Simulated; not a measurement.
The numbers below are computed, except where a source is named.
Neutral hydrogen, configuration 2s1 (not the ground configuration).

Level of theory: non-relativistic Kohn-Sham, BLYP, spin-polarised, spherical densities, point nucleus; open shells are filled with parallel spins first (a radial shooting solver on a logarithmic mesh with Libxc functionals).

Energy parts (eV):
| part | energy |
|---|---|
| total | -3.653 |
| kinetic | 3.652 |
| electron-nucleus | -7.049 |
| Hartree | 2.203 |
| exchange-correlation | -2.460 |

Orbitals (lengths in bohr, moments of r in powers of bohr; <r^-3> diverges for s and p1/2; r(max) is where P^2 peaks):
| orbital | occ. | eigenvalue (eV) | r(max) | <r^2> | <r^4> | <r^-3> |
|---|---|---|---|---|---|---|
| 2s up | 1 | -2.0720 | 4.787 | 36.02 | 2126 | - |

The highest occupied level is 2s up at -2.072 eV. Virial ratio -V/T = 2.00028. The spin density at the nucleus is 0.04391 e/bohr^3 (2s 0.04391), a Fermi contact field of 2.3 T.

Time and hardware: the run behind this took 0.07 s of wall time on one thread (processor not recorded).
